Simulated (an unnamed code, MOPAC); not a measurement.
Lewis adduct: BFH2 (SMILES BF) (first 4 atoms) with H2O (SMILES O); geometry from B3LYP-D3(BJ)/def2-TZVP.
(charge 0, multiplicity 1):
```xyz
7

B     -0.32078     0.54307     1.32238
F     -0.58586    -0.69213     0.77600
H      0.71386     1.04777     0.98143
H     -1.28113     1.23265     1.53136
O      0.10058     0.11061     2.99653
H      0.84536    -0.50681     2.97044
H     -0.64738    -0.36728     3.38221
```

Counterpoise-corrected where a basis set is named; no monomer relaxation.

The state that AM1, PM7 reach isn't checked; PM7 holds dispersion and hydrogen-bond terms.

Codes used: unnamed code; MOPAC for AM1, PM7 (differences of heats of formation).

Q: One of these levels gives -1100.1 meV for the interaction energy. Which?
(A) PBE/def2-TZVPPD
(B) PM7
(C) AM1
(D) B3LYP/def2-TZVPPD

A: C, AM1. The others give -925.8 (PM7), -735.5 (PBE/def2-TZVPPD), -648.6 (B3LYP/def2-TZVPPD)
